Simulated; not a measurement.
All-electron atom: Ca4+ in [He] 2s2 2p5 3s2 3p4 3d1 (not the ground configuration).

Method: scalar-relativistic Kohn-Sham, revPBE, spin-polarised, spherical densities, point nucleus; open shells are filled with parallel spins first; computed with a radial shooting solver on a logarithmic mesh with Libxc functionals.

Energy parts (hartree):
total: -662.36152
kinetic: 667.07385
electron-nucleus: -1532.50024
Hartree: 236.37363
exchange-correlation: -33.30875

Orbitals (lengths in bohr, moments of r in powers of bohr):
orbital  occ.  eigenvalue (hartree)  <1/r>
1s up       1             -149.3778  19.75
1s down     1             -149.2534  19.76
2s up       1             -18.54257  4.138
2s down     1             -18.32576  4.127
2p up       3             -15.76792  4.046
2p down     2             -15.51308  4.035
3s up       1              -3.86676  1.335
3s down     1              -3.67770  1.319
3p up       3              -3.11372  1.240
3p down     1              -2.92953  1.221
3d up       1              -1.96576  1.048
3d down     0              -1.80360  1.020

The highest occupied level is 3d up at -53.491 eV. The density falls to 0.001 e/bohr^3 at r = 2.68 bohr. Spin moment in Bohr magnetons: 4. Summed over all electrons, <r^2> = 10.84 bohr^2, which gives a Langevin (diamagnetic) susceptibility term of -8.58 x 10^-6 cm^3/mol.

The run behind this took 0.15 s of wall time on one thread (processor not recorded).
